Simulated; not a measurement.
Reaction (substitution at a C–B bond): `OB([SiH3])CI` + H₂Te → `[TeH]CI` + `OB[SiH3]`

Computed with an electronic-structure code on PBE0-D4/def2-TZVP structures; ΔE is electronic, products minus reactants. CCSD(T)/CBS adds triple-zeta CCSD(T) − MP2 to the extrapolated MP2 energy (def2 sets, frozen cores). Functionals use def2-TZVPP. B3LYP here is the variant with VWN-RPA as its local correlation; programs differ in this. def2 core potentials past Kr. For I, Te outer-core shells are correlated without core-valence functions, which leaves a few kJ/mol of doubt a bond. Each species was taken in one conformer, which may not be the lowest.

```json
{"level": "PBE-D4", "ΔE (kJ/mol)": "67.2", "difference from CCSD(T)/CBS": "5.4"}
{"level": "r2SCAN-D4", "ΔE (kJ/mol)": "71.5", "difference from CCSD(T)/CBS": "9.7"}
{"level": "PBE0-D4", "ΔE (kJ/mol)": "70.6", "difference from CCSD(T)/CBS": "8.8"}
{"level": "B3LYP-D4", "ΔE (kJ/mol)": "64.8", "difference from CCSD(T)/CBS": "3.0"}
{"level": "ωB97X-V", "ΔE (kJ/mol)": "65.8", "difference from CCSD(T)/CBS": "4.0"}
{"level": "ωB97M-V", "ΔE (kJ/mol)": "68.9", "difference from CCSD(T)/CBS": "7.1"}
{"level": "B2PLYP", "ΔE (kJ/mol)": "60.8", "difference from CCSD(T)/CBS": "-1.0"}
{"level": "PBE", "ΔE (kJ/mol)": "63.7", "difference from CCSD(T)/CBS": "1.9"}
{"level": "r2SCAN", "ΔE (kJ/mol)": "70.2", "difference from CCSD(T)/CBS": "8.4"}
{"level": "PBE0", "ΔE (kJ/mol)": "67.3", "difference from CCSD(T)/CBS": "5.5"}
{"level": "B3LYP", "ΔE (kJ/mol)": "59.5", "difference from CCSD(T)/CBS": "-2.3"}
{"level": "HF/def2-TZVPP", "ΔE (kJ/mol)": "62.4", "difference from CCSD(T)/CBS": "0.6"}
{"level": "MP2/def2-TZVPP", "ΔE (kJ/mol)": "62.9", "difference from CCSD(T)/CBS": "1.1"}
{"level": "SCS-MP2/def2-TZVPP", "ΔE (kJ/mol)": "59.1", "difference from CCSD(T)/CBS": "-2.7"}
{"level": "CCSD/def2-TZVPP", "ΔE (kJ/mol)": "67.1", "difference from CCSD(T)/CBS": "5.3"}
{"level": "CCSD(T)/def2-TZVPP", "ΔE (kJ/mol)": "67.4", "difference from CCSD(T)/CBS": "5.6"}
{"level": "HF/def2-QZVPP", "ΔE (kJ/mol)": "61.1", "difference from CCSD(T)/CBS": "-0.7"}
{"level": "MP2/def2-QZVPP", "ΔE (kJ/mol)": "59.2", "difference from CCSD(T)/CBS": "-2.6"}
{"level": "SCS-MP2/def2-QZVPP", "ΔE (kJ/mol)": "55.9", "difference from CCSD(T)/CBS": "-5.9"}
{"level": "HF/CBS(def2)", "ΔE (kJ/mol)": "60.9", "difference from CCSD(T)/CBS": "-0.9"}
{"level": "MP2/CBS(def2)", "ΔE (kJ/mol)": "57.3", "difference from CCSD(T)/CBS": "-4.5"}
{"level": "CCSD/CBS(def2)", "ΔE (kJ/mol)": "61.4", "difference from CCSD(T)/CBS": "-0.4"}
{"level": "CCSD(T)/CBS", "ΔE (kJ/mol)": "61.8", "difference from CCSD(T)/CBS": "0"}
```

Largest T1 diagnostic among the species: 0.014.

The D4 term adds +5.4 kJ/mol with B3LYP and +3.3 kJ/mol with PBE0; it sums over pairs of atoms, weighted by their polarisabilities, and B3LYP, whose exchange is more repulsive, gets the larger term. From PBE to PBE0 (25 % exact exchange), in def2-TZVPP and without D4, ΔE moves by +3.6 kJ/mol.

CCSD(T)/CBS has its own doubt, a few kJ/mol and more with outer-core shells, so smaller differences from it don't rank the levels.

Wall times of runs on species here (3 to 11 atoms): PBE-D4/def2-TZVPP single point (4 runs), 0.3 to 3.1 s each on 2 to 4 threads; B3LYP-D4/def2-TZVPP single point (4 runs), 0.35 to 6 s each on 2 to 4 threads; B97M-V/def2-TZVPP single point (3 runs), 0.9 to 7 s each on 2 threads; wB97M-V/def2-TZVPP single point (4 runs), 0.95 to 15 s each on 2 to 4 threads; PBE0-D4/def2-TZVP relaxation (4 runs), 1.4 to 43 s each on 2 to 4 threads; PBE0-D4/def2-TZVP vibrational analysis (3 runs), 1.5 to 57 s each on 2 threads. They ran on AMD EPYC 9R45 or Arm Neoverse V1 (where recorded). Some hosts were shared, and the program was a development build.
